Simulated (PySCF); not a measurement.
Theory: core-valence-separated Tamm–Dancoff BHandHLYP/aug-pcX-1 (pcseg-1 on H, def2-SVPD on Si) in PySCF, non-relativistic, gas phase, PBE0-D3(BJ)/def2-SVP geometry. No empirical shift is added; at this level the pattern usually sits a few eV under experiment.

Main lines of an unknown, eV (oscillator strength): C K: 284.9 (0.005), 285.2 (0.011), 285.3 (0.009), 285.6 (0.026), 285.7 (0.011); N K: 398.8 (0.009), 400.0 (0.019), 400.3 (0.020), 400.4 (0.007), 400.6 (0.016). Listed: the first five lines at most of each edge with a tenth or more of its strongest line's intensity; roots within 0.03 eV on the same or equivalent atoms are summed. Only the lowest roots were sought, and the top ones are left out.

**Question.** Which candidate gives them?
A. `C[Si@@H]1CC[SiH2]N1`
B. `CN[SiH]1C[SiH2]C1`

**Answer.** A. 

- `C[Si@@H]1CC[SiH2]N1`: C K: 284.9 (0.005), 285.2 (0.011), 285.3 (0.009), 285.6 (0.026), 285.7 (0.011); N K: 398.8 (0.009), 400.0 (0.019), 400.3 (0.020), 400.4 (0.007), 400.6 (0.016). First C line listed at 284.9 eV, hole on the Si-methyl carbon; first N line listed at 398.8 eV, hole on the nitrogen bridging silicon atoms.
- `CN[SiH]1C[SiH2]C1`: C K: 284.8 (0.006), 284.8 (0.008), 285.2 (0.013), 285.3 (0.014), 285.6 (0.011); N K: 399.2 (0.014), 400.2 (0.003), 400.3 (0.020), 400.8 (0.010), 401.0 (0.005). First C line listed at 284.8 eV, hole on the sp3 carbon bound to silicon; first N line listed at 399.2 eV, hole on the silicon-bound nitrogen.

One conformer each; other structures than these candidates weren't tested.

Time and hardware: of two timed runs behind this (inputs of 17 atoms), the shorter took 20 s of wall time and the longer 42 s, on one thread of AMD EPYC or Arm Neoverse V1. The hosts were shared with other jobs, which can slow a run.
